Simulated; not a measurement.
# What each rung costs, and what it gives

The pair of F⁻ (SMILES [F-], atom 1) and CH$_{2}$O$_{2}$ (SMILES OC=O, atoms 2–6), both closed shells, in one local arrangement (a lower one may exist), relaxed at PBE0-D4/def2-TZVPD:

| atom | x (Å) | y (Å) | z (Å) |
| --- | --- | --- | --- |
| F1 | 0.6359 | -0.4243 | -2.3261 |
| O2 | 0.7073 | 0.1284 | 1.0093 |
| C3 | -0.2838 | 0.0277 | 0.0689 |
| O4 | -1.4323 | 0.1543 | 0.4384 |
| H5 | 0.2371 | 0.2938 | 1.8428 |
| H6 | 0.1357 | -0.1800 | -1.0333 |

Interaction energies are counterpoise-corrected; the time is that of the whole pair.

Basis: as named in each row; cores frozen in the correlated methods. B3LYP uses VWN-RPA correlation. Extrapolation: Hartree–Fock as exp(−7.88 √X), correlation as X^−2.97.

Times are rough, for one single point on 2 threads of a shared host (Arm Neoverse V2).

The estimate by CCSD(T) at an estimated basis limit (MP2 extrapolated from triple and quadruple zeta, plus CCSD(T) − MP2 in triple zeta) is -1.199 eV.

```
   method        basis  time (s)  interaction energy (eV)  method less estimate
       HF       STO-3G   under 1                   -1.666                -0.467
    SPW92     def2-SVP   under 1                   -1.730                -0.531
   PBE-D4       STO-3G   under 1                   -2.039                -0.840
   PBE-D4     def2-SVP   under 1                   -1.466                -0.267
 B3LYP-D4        6-31G   under 1                   -1.593                -0.394
  PBE0-D4     def2-SVP   under 1                   -1.491                -0.293
  CCSD(T)     def2-SVP         2                   -1.174                 0.025
revPBE-D4  def2-TZVPPD         2                   -1.131                 0.068
  BLYP-D4  def2-TZVPPD         2                   -1.140                 0.059
  wB97M-V     def2-SVP         2                   -1.415                -0.216
   PBE-D4  def2-TZVPPD         2                   -1.216                -0.017
  PBE0-D4  def2-TZVPPD         2                   -1.266                -0.068
 HSE06-D4  def2-TZVPPD         2                   -1.268                -0.069
 B3LYP-D4  def2-TZVPPD         3                   -1.210                -0.011
r2SCAN-D4  def2-TZVPPD         4                   -1.244                -0.045
   B2PLYP  def2-TZVPPD         5                   -1.153                 0.046
  wB97X-V  def2-TZVPPD         6                   -1.194                 0.005
  wB97M-V  def2-TZVPPD         8                   -1.215                -0.016
   B97M-V  def2-TZVPPD         8                   -1.180                 0.019
      MP2  def2-QZVPPD        13                   -1.145                 0.054
  CCSD(T)  def2-TZVPPD        87                   -1.137                 0.062
```

No T1 diagnostic of these runs exceeds 0.023.
